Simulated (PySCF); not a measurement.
H₅OSi₂, charge +1, singlet, geometry from GFN2-xTB (a state made from the parent by changing its charge).

Here is a job for PySCF.
```python
from pyscf import gto, scf, dft

mol = gto.M(
    atom='''
Si    1.59954574   -0.37773229    0.26099248
O     0.11241871   -0.02797009    0.01389976
Si   -1.58822372    0.37549154   -0.25789819
H     2.06198035   -1.64827567   -0.25961381
H     2.38253268    0.59991640    0.98929240
H    -1.45781926    1.76253056   -0.67935355
H    -1.93563878   -0.59521692   -1.28506928
H    -2.10891302    0.13617688    1.08022603
''',
    basis='6-31g*',
    charge=1,
    verbose=3,
)

mf = dft.RKS(mol)
mf.xc = 'camb3lyp'
mf.kernel()
```

Problem. Predict the Mulliken (on the basis functions themselves) charges in atom order from PySCF with CAMB3LYP/6-31G*.

Solution. Si1 0.87, O2 -0.54, Si3 0.63, H4 0.05, H5 0.04, H6 -0.02, H7 -0.02, H8 -0.02

Problem. Estimate the HOMO energy that CAMB3LYP/6-31G* returns for this input.

Solution. -15.55 eV

Problem. What nuclear repulsion energy does CAMB3LYP/6-31G* give?

Solution. 147.8760 Eh
